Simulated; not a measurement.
Values are calculated unless marked as measured or tabulated.
Lr I, 103 electrons, occupied as [Rn] 5f14 6d1 7s0.5 7p1.5 (fractional occupations, a model configuration). Level of theory: Dirac Kohn-Sham, LDA (Slater exchange, Perdew-Wang correlation), spin-unpolarised, spherical densities, finite nucleus; open shells are shared between the two j in proportion to 2j + 1; Fermi nuclear charge, rms radius 5.95 fm (estimated from 0.836 A^(1/3) + 0.57 fm) (a radial shooting solver on a logarithmic mesh with Libxc functionals).

Normalised radial functions P(r) = r R(r) (large component), r in bohr:

| r | 6d5/2 | 7p3/2 |
|---|---|---|
| 0.002198 | 0.0001 | 0.0018 |
| 0.003609 | 0.0002 | 0.0043 |
| 0.005975 | 0.0008 | 0.0095 |
| 0.009811 | 0.0031 | 0.0193 |
| 0.01624 | 0.0109 | 0.0339 |
| 0.02688 | 0.0331 | 0.0433 |
| 0.04415 | 0.0776 | 0.0221 |
| 0.07308 | 0.1175 | -0.0390 |
| 0.12 | 0.0438 | -0.0450 |
| 0.1986 | -0.1417 | 0.0653 |
| 0.3262 | -0.0492 | 0.0141 |
| 0.54 | 0.2417 | -0.1146 |
| 0.8939 | -0.0227 | 0.1091 |
| 1.468 | -0.4924 | 0.1673 |
| 2.43 | -0.5945 | -0.1773 |
| 3.99 | -0.3907 | -0.4626 |
| 6.605 | -0.1414 | -0.3656 |
| 10.85 | -0.0210 | -0.1065 |
| 17.95 | -0.0007 | -0.0078 |

6d5/2: eigenvalue -3.078 eV, 3 radial nodes at r = 0.136, 0.351, 0.874 bohr, <r> = 2.99 bohr, 90 % of the charge inside 4.86 bohr. 7p3/2: eigenvalue -1.994 eV, 5 radial nodes at r = 0.0541, 0.151, 0.338, 0.737, 1.95 bohr, <r> = 5.43 bohr, 90 % of the charge inside 8.12 bohr.

Cost: the run behind this took 0.27 s of wall time on one thread (processor not recorded).
